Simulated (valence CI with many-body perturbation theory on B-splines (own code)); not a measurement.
No37+: key properties

Method: configuration interaction combined with many-body perturbation theory (CI+MBPT): five valence electrons over a frozen Dirac-Fock core [Kr] 4d10 4f14, radial functions for each j: 9 s, 9 p, 8 d, 6 f, 3 g, 1 h, with the one-electron correlation potential Σ1 (screened to all orders), the two-electron term Σ2, the three-electron term Σ3, Breit, model QED; selected single and double excitations, second order for the rest (own B-spline code, finite nucleus).

The last digits are not significant, and no measured levels were compared; by estimate large intervals hold to a few tenths of a per cent, small ones and those within an open d or f shell to about a per cent. The list stops below the first excitations out of the core.

Levels are named by their leading jj configuration (3d3/2^4 stands for four electrons in 3d with j = 3/2), which in mixed levels can hold well under half, so a name can repeat and another be missing.

Rates and lifetimes use the calculated energies. Strong lines usually hold to 10 to 20 %, long lifetimes can be off by a factor of two.

(1) What is the ground level?

(2) Among levels below 2157500 cm⁻¹, which E1 lines absorb most strongly from the ground level?

(3) Name the longest-lived excited levels whose lifetime is computed, and their main decay.

(4) What is the ionisation energy?

(5) How well does LS coupling describe the low levels?

(6) Where does the other parity begin?

## Answers

(1) (5s^2 5p1/2^2 5p3/2) J=3/2, composition 48 % 5s2 5p3 2P° + 27 % 5s2 5p3 2D° + 24 % 5s2 5p3 4S°, g = 1.346.

(2) to (5s 5p1/2^2 5p3/2^2) J=3/2 at 5.229 nm, f = 0.544; to (5s^2 5p1/2^2 5d5/2) J=5/2 at 7.459 nm, f = 0.541; to (5s 5p1/2^2 5p3/2^2) J=5/2 at 5.509 nm, f = 0.202.

(3) (5s^2 5p1/2 5p3/2^2) J=5/2 at 1126800 cm⁻¹ lives 110 ns, mostly by E2 to (5s^2 5p1/2^2 5p3/2) J=3/2; (5s^2 5p1/2 5p3/2^2) J=1/2 at 1168400 cm⁻¹ lives 58.7 ns, mostly by M1 to (5s^2 5p1/2^2 5p3/2) J=3/2; (5s^2 5p1/2 5p3/2^2) J=3/2 at 1095400 cm⁻¹ lives 42.2 ns, mostly by M1 to (5s^2 5p1/2^2 5p3/2) J=3/2.

(4) 1339.1 eV; NIST lists 1350 ± 70 eV (theoretical).

(5) Among the lowest 9 levels the leading LS term, summed over configurations, holds 62 % on average. For single configurations the figures are 62 % in LS and 98 % in jj coupling. Terms mix most in the J = 5/2 level at 1340600 cm⁻¹, where the leading one holds 34 %.

(6) At (5s^2 5p1/2^2 5d3/2) J=3/2, 1100200 cm⁻¹.

Cost: the run behind this took 1.8 min of wall time on one thread of Intel Xeon 6975P-C (Granite Rapids). The host was shared with other jobs.
